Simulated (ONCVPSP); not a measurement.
# Plane-wave convergence, ONCV potential for copper (Cu)

copper, optimised norm-conserving Vanderbilt (ONCV), made with ONCVPSP 4.0.1 (BLYP, scalar-relativistic). Core [Ne] 3s2, reference 3p6 3d10 4s0.75 4p0.25. Waves: 4s: rc 1.80 bohr, ncon 4, nbas 8, qcut 3.6 1/bohr, 2 projectors, debl 2.5 Ha; 3p+4p: rc 1.55 bohr, ncon 4, nbas 8, qcut 8.6 1/bohr, 2 projectors; 3d: rc 0.95 bohr, ncon 5, nbas 10, qcut 16.9 1/bohr, 2 projectors, debl 2.5 Ha. Local part: polynomial inside 0.65 bohr (lpopt 1, dvloc0 1 Ha). Core correction: none.

**Question.** For each optimised wave give the share of its norm inside rc, the residual kinetic energy above qcut (Ha) and the cutoffs (Ha) for errors of 10, 1, 0.1 and 0.01 mHa per electron.

**Answer.**

| wave | norm inside rc | residual KE | 10 mHa | 1 mHa | 0.1 mHa | 0.01 mHa |
| --- | --- | --- | --- | --- | --- | --- |
| 4s | 0.167 | 2.3e-04 | 3.3 | 5.3 | 7.9 | 22.6 |
| s projector 2 | 0.117 | 7.5e-03 | 6.3 | 40.4 | 71.6 | 89.8 |
| 3p | 0.980 | 1.6e-05 | 25.1 | 29.9 | 34.0 | 43.4 |
| 4p | 0.017 | 2.1e-06 | 14.8 | 22.8 | 29.1 | 34.0 |
| 3d | 0.563 | 2.9e-05 | 94.8 | 113.8 | 128.6 | 777.0 |
| d projector 2 | 0.055 | 4.1e-06 | 82.9 | 105.8 | 123.4 | 137.8 |

The occupied waves need 114 Ha and 129 Ha for 1 and 0.1 mHa. Note: ghosts flagged at negative energy: s at -170.8 eV; no localised positive-energy state flagged. A true bound ghost makes a file unfit for plane-wave use. 2 of 4 tests not solved or not reliable.

The ONCVPSP run behind this took 5.3 s (wall time) on one thread (processor not recorded).
